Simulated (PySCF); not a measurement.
The aim was a calculation of GeI₄, triplet, geometry from GFN2-xTB (a higher spin typed on purpose: for a closed-shell molecule this is an excited state) (all electrons, no relativity) with WB97X/3-21G (PySCF).

The PySCF input:
```python
from pyscf import gto, scf, dft

mol = gto.Mole()
mol.atom = '''
    I    -0.642262    2.805080   -0.744523
    Ge   -0.263337    0.043044   -0.114718
    I    -1.700714   -2.422107   -0.276151
    I     0.471227    0.124870    2.458497
    I     2.030745   -0.533832   -1.368559
'''
mol.basis = '3-21g'
mol.charge = 0
mol.spin = 2
mol.verbose = 4
mol.build()

mf = dft.UKS(mol)
mf.xc = 'wb97x'
mf.grids.level = 0
mf.kernel()
mf.analyze()
```

The log (banner, timings and long lists left out):

```
PySCF version 2.14.0

[INPUT] verbose = 4
[INPUT] num. atoms = 5
[INPUT] num. electrons = 244
[INPUT] charge = 0
[INPUT] spin (= nelec alpha-beta = 2S) = 2
[INPUT] symmetry False subgroup None
[INPUT] Mole.unit = angstrom
[INPUT] Symbol           X                Y                Z      unit          X                Y                Z       unit  Magmom
[...]
nuclear repulsion = 3306.91972011408
number of shells = 62
number of NR pGTOs = 378
number of NR cGTOs = 146
basis = 3-21g
ecp = {}

******** <class 'pyscf.dft.uks.UKS'> ********
method = UKS
initial guess = minao
damping factor = 0
level_shift factor = 0
DIIS = <class 'pyscf.scf.diis.CDIIS'>
diis_start_cycle = 1
diis_space = 8
diis_damp = 0
SCF conv_tol = 1e-09
SCF conv_tol_grad = None
SCF max_cycles = 50
direct_scf = True
direct_scf_tol = 1e-13
number electrons alpha = 123  beta = 121
XC library pyscf.dft.libxc version 7.1.2
    S. Lehtola, C. Steigemann, M. J. T. Oliveira, and M. A. L. Marques,  SoftwareX 7, 1–5 (2018)
XC functionals = wb97x
    J.-D. Chai and M. Head-Gordon,  J. Chem. Phys. 128, 084106 (2008)
radial grids:
    Treutler-Ahlrichs [JCP 102, 346 (1995); DOI:10.1063/1.469408] (M4) radial grids

becke partition: Becke, JCP 88, 2547 (1988); DOI:10.1063/1.454033
pruning grids: <function nwchem_prune>
grids dens level: 0
symmetrized grids: False
atomic radii adjust function: <function treutler_atomic_radii_adjust>
small_rho_cutoff = 0
Set gradient conv threshold to 3.16228e-05
tot grids = 13768
init E= -29555.6609167122

cycle= 1 E= -29627.3847773835  delta_E= -71.7  |g|= 0.289  |ddm|= 2.34
cycle= 2 E= -29627.4264706429  delta_E= -0.0417  |g|= 0.177  |ddm|= 1.12
cycle= 3 E= -29627.4550491179  delta_E= -0.0286  |g|= 0.0194  |ddm|= 0.475
cycle= 4 E= -29627.455819431  delta_E= -0.00077  |g|= 0.00773  |ddm|= 0.0775
cycle= 5 E= -29627.4561301113  delta_E= -0.000311  |g|= 0.00462  |ddm|= 0.0655
cycle= 6 E= -29627.4561983934  delta_E= -6.83e-05  |g|= 0.00209  |ddm|= 0.0264
cycle= 7 E= -29627.4562463442  delta_E= -4.8e-05  |g|= 0.00207  |ddm|= 0.0243
cycle= 8 E= -29627.4562850852  delta_E= -3.87e-05  |g|= 0.00183  |ddm|= 0.0201
cycle= 9 E= -29627.4563472521  delta_E= -6.22e-05  |g|= 0.00172  |ddm|= 0.0342
cycle= 10 E= -29627.4563969886  delta_E= -4.97e-05  |g|= 0.00155  |ddm|= 0.0291
cycle= 11 E= -29627.4564805126  delta_E= -8.35e-05  |g|= 0.00167  |ddm|= 0.0525
cycle= 12 E= -29627.4564809183  delta_E= -4.06e-07  |g|= 0.00168  |ddm|= 0.000468
[...]
converged SCF energy = -29627.4565631785  <S^2> = 2.0266468  2S+1 = 3.0177122
Total Energy =                      -29627.456563178453507
[...]
spin_pop of  3 I 4py       0.00005
spin_pop of  3 I 4pz       0.00006
spin_pop of  3 I 5px       0.02988
spin_pop of  3 I 5py       0.11132
spin_pop of  3 I 5pz       0.10911
spin_pop of  3 I 6px      -0.00002
spin_pop of  3 I 6py      -0.00046
spin_pop of  3 I 6pz       0.00004
spin_pop of  3 I 3dxy     -0.00000
spin_pop of  3 I 3dyz     -0.00000
spin_pop of  3 I 3dz^2    -0.00000
spin_pop of  3 I 3dxz      0.00000
spin_pop of  3 I 3dx2-y2    0.00000
spin_pop of  3 I 4dxy     -0.00000
spin_pop of  3 I 4dyz     -0.00000
spin_pop of  3 I 4dz^2    -0.00001
spin_pop of  3 I 4dxz     -0.00000
spin_pop of  3 I 4dx2-y2   -0.00000
spin_pop of  4 I 1s       -0.00000
spin_pop of  4 I 2s       -0.00000
spin_pop of  4 I 3s       -0.00000
spin_pop of  4 I 4s       -0.00000
spin_pop of  4 I 5s       -0.00261
spin_pop of  4 I 6s       -0.00003
spin_pop of  4 I 2px       0.00000
spin_pop of  4 I 2py       0.00000
spin_pop of  4 I 2pz       0.00000
spin_pop of  4 I 3px       0.00001
spin_pop of  4 I 3py       0.00001
spin_pop of  4 I 3pz       0.00000
spin_pop of  4 I 4px       0.00006
spin_pop of  4 I 4py       0.00005
spin_pop of  4 I 4pz       0.00001
spin_pop of  4 I 5px       0.12312
spin_pop of  4 I 5py       0.11693
spin_pop of  4 I 5pz       0.00971
spin_pop of  4 I 6px       0.00012
spin_pop of  4 I 6py      -0.00045
spin_pop of  4 I 6pz      -0.00012
spin_pop of  4 I 3dxy     -0.00000
spin_pop of  4 I 3dyz     -0.00000
spin_pop of  4 I 3dz^2     0.00000
spin_pop of  4 I 3dxz     -0.00000
spin_pop of  4 I 3dx2-y2   -0.00000
spin_pop of  4 I 4dxy     -0.00000
spin_pop of  4 I 4dyz     -0.00000
spin_pop of  4 I 4dz^2    -0.00000
spin_pop of  4 I 4dxz     -0.00000
spin_pop of  4 I 4dx2-y2   -0.00000
 ** Mulliken Spin Density (per atom)  **
spin density of  0 I =      0.68428
spin density of  1 Ge =      0.13752
spin density of  2 I =      0.68400
spin density of  3 I =      0.24737
spin density of  4 I =      0.24682
 ** Mulliken pop alpha/beta on meta-lowdin orthogonal AOs **
 ** Mulliken pop       alpha | beta **
In total           123.00000 | 121.00000
 ** Mulliken atomic charges   ( Nelec_alpha | Nelec_beta ) **
charge of  0I =     -0.01298  (    26.84863     26.16435 )
charge of  1Ge =      0.20291  (    15.96731     15.82978 )
charge of  2I =     -0.01309  (    26.84854     26.16454 )
charge of  3I =     -0.08817  (    26.66777     26.42040 )
charge of  4I =     -0.08867  (    26.66774     26.42093 )
Dipole moment(X, Y, Z, Debye): -1.27069,  0.20975, -0.54932
```

Q: Find the mistake and give the fix.

A: grids.level = 0 is too coarse. The run ends without an error, but with the wrong result: -29627.45656 Eh against -29627.34015 Eh for the correct input (-73.0 kcal/mol). Mend: leave the default.
```diff
 mf.xc = 'wb97x'
-mf.grids.level = 0
 mf.kernel()
```
